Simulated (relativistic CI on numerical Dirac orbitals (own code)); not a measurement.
Energy levels of Ac XXI

Calculated at this level of theory: Dirac-Coulomb-Breit CI, orbitals from a KLI potential per configuration, QED by a radiative potential, unscaled Slater integrals (own radial code, finite nucleus).

Configuration list (outside the closed core [Kr] 4d10): 4f14.5s2.5p6.5d, 4f14.5s2.5p6.5f, 4f14.5s2.5p5.5d2, 4f14.5s2.5p6.6s, 4f14.5s.5p6.5d2, 4f14.5s2.5p6.5g, 4f14.5s2.5p5.5d.5f, 4f14.5s2.5p6.6p, 4f14.5s2.5p6.6d, 4f14.5s.5p6.5d.5f, 4f14.5s2.5p5.5d.5g, 4f14.5s2.5p5.5d.6s, 4f14.5s2.5p6.7s, 4f14.5s2.5p6.6f, 4f14.5s.5p6.5d.5g, 4f14.5s2.5p5.5d.6p, 4f14.5s2.5p6.7p, 4f13.5s2.5p6.5d2, 4f14.5s2.5p6.7d, 4f14.5s2.5p5.5d.6d, 4f14.5p6.5d3, 4f14.5p5.5d4, 4f14.5p5.5d3.5f, 4f14.5p6.5d.5f2, 4f14.5p6.5f3, 4f14.5p5.5d2.5f2, 4f14.5p6.5f2.6s, 4f14.5p6.5f2.5g, 4f14.5p5.5d.5f3. Double excitations out of closed p, d and f shells are left out; levels of such configurations are missing from the list, as are those of other unlisted configurations, and high levels can miss mixing partners. These lack a partner that the ground configuration has and come out too high: 4f14.5s2.5p5.5d.5g, 4f14.5s2.5p5.5d.6s, 4f14.5s2.5p5.5d.6p, 4f13.5s2.5p6.5d2, 4f14.5s2.5p5.5d.6d.

The lowest level is 4f14.5s2.5p6.5d 2D_3/2, with 100 % of that term; Hund's rules for 4f14.5s2.5p6.5d give 2D with J = 3/2, in agreement.

```
No.     Configuration  Term     J  E (cm⁻¹)    %        Next component (%)  Landé g            jj configuration (%)
  1   4f14.5s2.5p6.5d    2D   3/2         0  100                              0.798                     5d3/2 (100)
  2   4f14.5s2.5p6.5d    2D   5/2     68100   99                              1.199                      5d5/2 (99)
  3  4f14.5s2.5p5.5d2   4D°   1/2    706389   88                    10 2P°    0.098            5p3/2^3 5d3/2^2 (86)
  4  4f14.5s2.5p5.5d2   4D°   3/2    706771   49                    22 4F°    1.011            5p3/2^3 5d3/2^2 (95)
  5  4f14.5s2.5p5.5d2   4F°   5/2    721820   38                    20 2D°    1.035            5p3/2^3 5d3/2^2 (91)
  6  4f14.5s2.5p5.5d2   4G°   7/2    731173   35                    30 2G°    1.028            5p3/2^3 5d3/2^2 (97)
  7  4f14.5s2.5p5.5d2   4P°   3/2    760782   32                    22 2P°    1.378            5p3/2^3 5d3/2^2 (89)
  8  4f14.5s2.5p5.5d2   4D°   5/2    763844   46                    26 4P°    1.308        5p3/2^3 5d3/2 5d5/2 (96)
  9  4f14.5s2.5p5.5d2   4G°   9/2    777869   71                    15 2G°    1.183        5p3/2^3 5d3/2 5d5/2 (99)
 10  4f14.5s2.5p5.5d2   4D°   7/2    778285   47                    33 4F°    1.293        5p3/2^3 5d3/2 5d5/2 (90)
 11  4f14.5s2.5p5.5d2   2D°   3/2    788735   38                    37 4D°    1.071        5p3/2^3 5d3/2 5d5/2 (89)
 12  4f14.5s2.5p5.5d2   4P°   5/2    790170   39                    36 2F°    1.214        5p3/2^3 5d3/2 5d5/2 (96)
 13  4f14.5s2.5p5.5d2   2H°  11/2    794567   50                    50 4G°    1.180        5p3/2^3 5d3/2 5d5/2 (90)
 14  4f14.5s2.5p5.5d2   2G°   7/2    801636   46                    30 2F°    1.061        5p3/2^3 5d3/2 5d5/2 (98)
 15  4f14.5s2.5p5.5d2   4P°   1/2    809913   34                    28 2S°    1.644        5p3/2^3 5d3/2 5d5/2 (97)
 16  4f14.5s2.5p5.5d2   2F°   7/2    819760   38                    31 4D°    1.174        5p3/2^3 5d3/2 5d5/2 (94)
 17  4f14.5s2.5p5.5d2   2D°   5/2    822893   41                    39 4D°    1.209        5p3/2^3 5d3/2 5d5/2 (94)
 18  4f14.5s2.5p5.5d2   2D°   3/2    828638   32                    28 4S°    1.360        5p3/2^3 5d3/2 5d5/2 (95)
 19  4f14.5s2.5p5.5d2   2G°   9/2    831336   53                    30 4F°    1.149        5p3/2^3 5d3/2 5d5/2 (89)
 20  4f14.5s2.5p5.5d2   4G°  11/2    849308   50                    50 2H°    1.181            5p3/2^3 5d5/2^2 (90)
 21  4f14.5s2.5p5.5d2   2F°   5/2    856193   57    26 4f14.5s2.5p6.5f 2F°    0.884        5p3/2^3 5d3/2 5d5/2 (57)
 22  4f14.5s2.5p5.5d2   2D°   5/2    858960   53                    17 4P°    1.206            5p3/2^3 5d5/2^2 (92)
 23  4f14.5s2.5p5.5d2   2F°   7/2    862763   45                    35 4D°    1.222            5p3/2^3 5d5/2^2 (85)
 24  4f14.5s2.5p5.5d2   2G°   9/2    871986   52                    32 4F°    1.149            5p3/2^3 5d5/2^2 (88)
 25   4f14.5s2.5p6.6s    2S   1/2    878989   99   1 4f14.5s2.5p5.5d.6p 2S    2.001                         6s (99)
 26  4f14.5s2.5p5.5d2   2P°   1/2    882722   62                    20 2S°    1.177            5p3/2^3 5d5/2^2 (93)
 27  4f14.5s2.5p5.5d2   2D°   3/2    882755   37                    32 4F°    0.852        5p3/2^3 5d3/2 5d5/2 (85)
 28  4f14.5s2.5p5.5d2   2F°   7/2    914975   39                    25 4D°    1.162            5p3/2^3 5d5/2^2 (80)
 29  4f14.5s2.5p5.5d2   2P°   1/2    924008   59                    26 4D°    0.685        5p3/2^3 5d3/2 5d5/2 (77)
 30  4f14.5s2.5p5.5d2   2P°   3/2    930593   63                    22 2D°    1.265            5p3/2^3 5d5/2^2 (97)
 31  4f14.5s2.5p5.5d2   2P°   3/2    973175   42                    20 4S°    1.367            5p3/2^3 5d5/2^2 (84)
 32  4f14.5s2.5p5.5d2   2D°   5/2    978693   42                    21 4D°    1.162            5p3/2^3 5d5/2^2 (74)
 33   4f14.5s2.5p6.5f   2F°   7/2   1009333   69   18 4f14.5s2.5p5.5d2 2G°    1.113                      5f7/2 (69)
 34   4f14.5s2.5p6.5f   2F°   5/2   1011096   63   18 4f14.5s2.5p5.5d2 2F°    0.838                      5f5/2 (63)
 35   4f14.5s2.5p6.6p   2P°   1/2   1089801   98  1 4f14.5s2.5p5.5d.6s 2P°    0.664                      6p1/2 (98)
 36  4f14.5s2.5p5.5d2   2F°   5/2   1151605   45                    40 4G°    0.762      5p1/2 5p3/2^4 5d3/2^2 (82)
 37  4f14.5s2.5p5.5d2   4G°   7/2   1186865   46                    24 2G°    1.021  5p1/2 5p3/2^4 5d3/2 5d5/2 (99)
 38  4f14.5s2.5p5.5d2   2D°   5/2   1193545   30                    20 2F°    1.072  5p1/2 5p3/2^4 5d3/2 5d5/2 (96)
 39  4f14.5s2.5p5.5d2   4D°   3/2   1199219   39                    30 2D°    1.089  5p1/2 5p3/2^4 5d3/2 5d5/2 (98)
 40  4f14.5s2.5p5.5d2   4P°   1/2   1203324   41                    31 4D°    1.647  5p1/2 5p3/2^4 5d3/2 5d5/2 (99)
 41  4f14.5s2.5p5.5d2   2H°   9/2   1210372   43                    37 2G°    1.048  5p1/2 5p3/2^4 5d3/2 5d5/2 (96)
 42  4f14.5s2.5p5.5d2   2P°   1/2   1221645   56                    28 4D°    0.735      5p1/2 5p3/2^4 5d3/2^2 (88)
 43   4f14.5s2.5p6.6p   2P°   3/2   1241841   96    2 4f14.5s2.5p5.5d2 2D°    1.317                      6p3/2 (96)
 44  4f14.5s2.5p5.5d2   2D°   3/2   1252996   64                    14 4F°    0.869      5p1/2 5p3/2^4 5d3/2^2 (85)
 45  4f14.5s2.5p5.5d2   4D°   7/2   1258373   44                    31 2F°    1.269      5p1/2 5p3/2^4 5d5/2^2 (94)
```

Energies count from the lowest computed level; ° marks odd parity. Filled j subshells are mostly left out of the jj labels.

The mean weight of the leading LS term, summed over parents, in these 45 levels is 54 %, and that of the leading jj configuration (from the same eigenvectors) 90 %, so jj coupling describes them better and the LS labels are nominal.

At this charge energies of transitions that change n are usually good to better than 1 %, and those within a shell (Δn = 0) to a few per cent.

LS names give the leading component of a level, which can be under half, so a name can repeat, a term be missing and a line seem to break the LS rules.

Time and hardware: the calculation behind this took 14 s of wall time on one thread of Arm Neoverse V1. The host was shared, so the time is rough.
